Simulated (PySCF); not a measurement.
CF3, charge +1, singlet, at a GFN2-xTB geometry (a state made from the parent by changing its charge); CCSD(T)/STO-3G run with PySCF.

PySCF was given this input:
```python
from pyscf import gto, scf, cc

mol = gto.Mole()
mol.atom = '''
    F    -0.60879721    1.07665952    0.03086995
    C    -0.00000000    0.00000000    0.00000000
    F    -0.62832655   -1.06492312   -0.04390022
    F     1.23712376   -0.01173641    0.01303027
'''
mol.basis = 'sto-3g'
mol.charge = 1
mol.verbose = 4
mol.build()

mf = scf.RHF(mol)
mf.kernel()

mycc = cc.CCSD(mf)
mycc.diis_space = 10
mycc.kernel()
et = mycc.ccsd_t()
print('E(CCSD(T)) = %.10f' % (mycc.e_tot + et))
```

Problem. What does PySCF print? Leave out banner, timings and long lists.

Solution. 
```
PySCF version 2.14.0

[INPUT] verbose = 4
[INPUT] num. atoms = 4
[INPUT] num. electrons = 32
[INPUT] charge = 1
[INPUT] spin (= nelec alpha-beta = 2S) = 0
[INPUT] symmetry False subgroup None
[INPUT] Mole.unit = angstrom
[INPUT] Symbol           X                Y                Z      unit          X                Y                Z       unit  Magmom
[INPUT]  1 F     -0.608797210000   1.076659520000   0.030869950000 AA   -1.150459992299   2.034591622206   0.058335750979 Bohr   0.0
[INPUT]  2 C      0.000000000000   0.000000000000   0.000000000000 AA    0.000000000000   0.000000000000   0.000000000000 Bohr   0.0
[INPUT]  3 F     -0.628326550000  -1.064923120000  -0.043900220000 AA   -1.187365096293  -2.012413040517  -0.082959392608 Bohr   0.0
[INPUT]  4 F      1.237123760000  -0.011736410000   0.013030270000 AA    2.337825088592  -0.022178600586   0.024623641629 Bohr   0.0

nuclear repulsion = 129.29356869612
number of shells = 12
number of NR pGTOs = 60
number of NR cGTOs = 20
basis = sto-3g
ecp = {}

******** <class 'pyscf.scf.hf.RHF'> ********
method = RHF
initial guess = minao
damping factor = 0
level_shift factor = 0
DIIS = <class 'pyscf.scf.diis.CDIIS'>
diis_start_cycle = 1
diis_space = 8
diis_damp = 0
SCF conv_tol = 1e-09
SCF conv_tol_grad = None
SCF max_cycles = 50
direct_scf = True
direct_scf_tol = 1e-13
Set gradient conv threshold to 3.16228e-05
Initial guess from minao.
init E= -332.572426382005
  HOMO = -0.596501587609727  LUMO = 0.14257658420804  gap/eV = 20.11134
cycle= 1 E= -331.010699387412  delta_E= 1.56  |g|= 0.787  |ddm|= 2.74
  HOMO = -0.879528089599713  LUMO = -0.262527921208074  gap/eV = 16.78943
cycle= 2 E= -331.197341646743  delta_E= -0.187  |g|= 0.255  |ddm|= 1.27
  HOMO = -0.924079075943575  LUMO = -0.174505028324456  gap/eV = 20.39695
cycle= 3 E= -331.214919907819  delta_E= -0.0176  |g|= 0.0296  |ddm|= 0.271
  HOMO = -0.923290781098942  LUMO = -0.166793844772697  gap/eV = 20.58533
cycle= 4 E= -331.215403993152  delta_E= -0.000484  |g|= 0.00446  |ddm|= 0.0726
  HOMO = -0.923516262563832  LUMO = -0.168133219162651  gap/eV = 20.55502
cycle= 5 E= -331.215417339972  delta_E= -1.33e-05  |g|= 0.00127  |ddm|= 0.0098
  HOMO = -0.923795420074338  LUMO = -0.167752790226015  gap/eV = 20.57297
cycle= 6 E= -331.215418274412  delta_E= -9.34e-07  |g|= 0.00019  |ddm|= 0.00296
  HOMO = -0.9238079384922  LUMO = -0.167786168166242  gap/eV = 20.57240
cycle= 7 E= -331.21541830196  delta_E= -2.75e-08  |g|= 7.03e-06  |ddm|= 0.00051
  HOMO = -0.923808441309323  LUMO = -0.167784805945642  gap/eV = 20.57245
cycle= 8 E= -331.21541830198  delta_E= -2.08e-11  |g|= 7.53e-07  |ddm|= 1.45e-05
  HOMO = -0.923808458878803  LUMO = -0.16778493268089  gap/eV = 20.57245
Extra cycle  E= -331.21541830198  delta_E= 3.41e-13  |g|= 2.22e-07  |ddm|= 1.29e-06
converged SCF energy = -331.21541830198

******** <class 'pyscf.cc.ccsd.CCSD'> ********
CC2 = 0
CCSD nocc = 16, nmo = 20
max_cycle = 50
direct = 0
conv_tol = 1e-07
conv_tol_normt = 1e-05
diis_space = 10
diis_start_cycle = 0
diis_start_energy_diff = 1e+09
Init t2, MP2 energy = -331.35657079358  E_corr(MP2) -0.141152491600092
Init E_corr(CCSD) = -0.141152491600107
cycle = 1  E_corr(CCSD) = -0.143967575482254  dE = -0.00281508388  norm(t1,t2) = 0.0702737
cycle = 2  E_corr(CCSD) = -0.154798063075215  dE = -0.0108304876  norm(t1,t2) = 0.0197832
cycle = 3  E_corr(CCSD) = -0.154652652940312  dE = 0.000145410135  norm(t1,t2) = 0.00937157
cycle = 4  E_corr(CCSD) = -0.156248198876423  dE = -0.00159554594  norm(t1,t2) = 0.00369302
cycle = 5  E_corr(CCSD) = -0.15617336119114  dE = 7.48376853e-05  norm(t1,t2) = 0.000445062
cycle = 6  E_corr(CCSD) = -0.156173420883273  dE = -5.96921334e-08  norm(t1,t2) = 9.05695e-05
cycle = 7  E_corr(CCSD) = -0.156174858142917  dE = -1.43725964e-06  norm(t1,t2) = 2.8691e-05
cycle = 8  E_corr(CCSD) = -0.156173950019427  dE = 9.08123491e-07  norm(t1,t2) = 3.42174e-06
cycle = 9  E_corr(CCSD) = -0.156174102610066  dE = -1.52590639e-07  norm(t1,t2) = 8.83645e-07
cycle = 10  E_corr(CCSD) = -0.156174129637613  dE = -2.70275477e-08  norm(t1,t2) = 2.2444e-07
CCSD converged
E(CCSD) = -331.3715924316176  E_corr = -0.1561741296376133
CCSD(T) correction = -0.0126801490933402
E(CCSD(T)) = -331.3842725807
```
